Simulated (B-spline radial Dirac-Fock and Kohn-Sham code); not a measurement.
Electron-impact ionisation of At

System: neutral astatine in the configuration [Xe] 4f14 5d10 6s2 6p5.

Level of theory: the relativistic binary-encounter-Bethe (RBEB) model with Dirac-Fock orbital kinetic energies; direct ionisation only; an atomic code on a B-spline grid. For shells bound by less than 100 eV the term U + B of the denominator is divided by n when n is 3 or more, and by 2 for n = 1, 2 in singly charged ions. Excitation-autoionisation and multiple ionisation are left out; it is a semi-empirical estimate, least reliable for totals near the maximum.

Orbital inputs (open shells are filled statistically over j, and the NIST value is set on the highest orbital of the configuration average):

```
subshell     N   B (eV)                                  source of B    U (eV)
      1s     2  95730.0                               tabulated edge  137649.3
      2s     2  17493.0                               tabulated edge   33466.9
   2p1/2     2  16785.0                               tabulated edge   33274.2
   2p3/2     4  14214.0                               tabulated edge   23017.7
      3s     2   4317.0                               tabulated edge   10698.6
   3p1/2     2   4008.0                               tabulated edge   10519.2
   3p3/2     4   3426.0                               tabulated edge    7973.6
   3d3/2     4   2909.0                               tabulated edge    7770.2
   3d5/2     6   2787.0                               tabulated edge    7257.2
      4s     2   1042.0                               tabulated edge    3543.8
   4p1/2     2    886.0                               tabulated edge    3393.5
   4p3/2     4    740.0                               tabulated edge    2657.5
   4d3/2     4    533.0                               tabulated edge    2414.5
   4d5/2     6    507.0                               tabulated edge    2263.1
   4f5/2     6    210.0                               tabulated edge    1874.8
   4f7/2     8    210.0                               tabulated edge    1824.2
      5s     2    212.7                                Dirac-Fock −ε     939.5
   5p1/2     2    160.4                                Dirac-Fock −ε     833.4
   5p3/2     4    129.7                                Dirac-Fock −ε     647.2
   5d3/2     4    52.10                                Dirac-Fock −ε     458.4
   5d5/2     6    47.92                                Dirac-Fock −ε     422.9
      6s     2    25.53                                Dirac-Fock −ε     158.1
   6p1/2  1.67    12.79  NIST ionisation energy + computed splitting     110.3
   6p3/2  3.33     9.32                       NIST ionisation energy     75.55
```

| T (eV) | total (b) | K shell (b) | L shell (b) | M shell (b) | N shell (b) | O shell (b) | P shell (b) |
| --- | --- | --- | --- | --- | --- | --- | --- |
| 10 | 3.75e+07 | – | – | – | – | – | 3.75e+07 |
| 15 | 2.97e+08 | – | – | – | – | – | 2.97e+08 |
| 20 | 4.70e+08 | – | – | – | – | – | 4.70e+08 |
| 30 | 6.17e+08 | – | – | – | – | – | 6.17e+08 |
| 40 | 6.60e+08 | – | – | – | – | – | 6.60e+08 |
| 50 | 6.61e+08 | – | – | – | – | 1.28e+06 | 6.60e+08 |
| 70 | 6.37e+08 | – | – | – | – | 1.87e+07 | 6.19e+08 |
| 100 | 5.79e+08 | – | – | – | – | 3.60e+07 | 5.44e+08 |
| 150 | 4.91e+08 | – | – | – | – | 4.76e+07 | 4.44e+08 |
| 200 | 4.25e+08 | – | – | – | – | 5.09e+07 | 3.74e+08 |
| 300 | 3.37e+08 | – | – | – | 451000 | 4.99e+07 | 2.87e+08 |
| 500 | 2.42e+08 | – | – | – | 1.16e+06 | 4.30e+07 | 1.98e+08 |
| 1000 | 1.48e+08 | – | – | – | 1.99e+06 | 3.06e+07 | 1.15e+08 |
| 2000 | 8.70e+07 | – | – | – | 2.29e+06 | 1.97e+07 | 6.51e+07 |
| 3000 | 6.32e+07 | – | – | 539 | 2.20e+06 | 1.47e+07 | 4.63e+07 |
| 5000 | 4.19e+07 | – | – | 7900 | 1.89e+06 | 1.00e+07 | 2.99e+07 |
| 10000 | 2.37e+07 | – | – | 16400 | 1.36e+06 | 5.81e+06 | 1.65e+07 |
| 15000 | 1.70e+07 | – | 9.66 | 18100 | 1.06e+06 | 4.20e+06 | 1.17e+07 |
| 20000 | 1.34e+07 | – | 91.6 | 18000 | 883000 | 3.33e+06 | 9.17e+06 |
| 30000 | 9.64e+06 | – | 233 | 16700 | 671000 | 2.41e+06 | 6.54e+06 |
| 50000 | 6.45e+06 | – | 350 | 14000 | 472000 | 1.62e+06 | 4.34e+06 |
| 100000 | 3.90e+06 | 0.0652 | 393 | 10400 | 299000 | 987000 | 2.61e+06 |
| 200000 | 2.58e+06 | 1.86 | 373 | 7750 | 203000 | 654000 | 1.71e+06 |
| 300000 | 2.14e+06 | 2.94 | 358 | 6780 | 171000 | 545000 | 1.42e+06 |
| 1e+06 | 1.64e+06 | 6.00 | 364 | 5830 | 135000 | 420000 | 1.07e+06 |

On this grid the total peaks at 50 eV with 6.61 × 10⁻¹⁶ cm², about 5.4 times the lowest threshold.
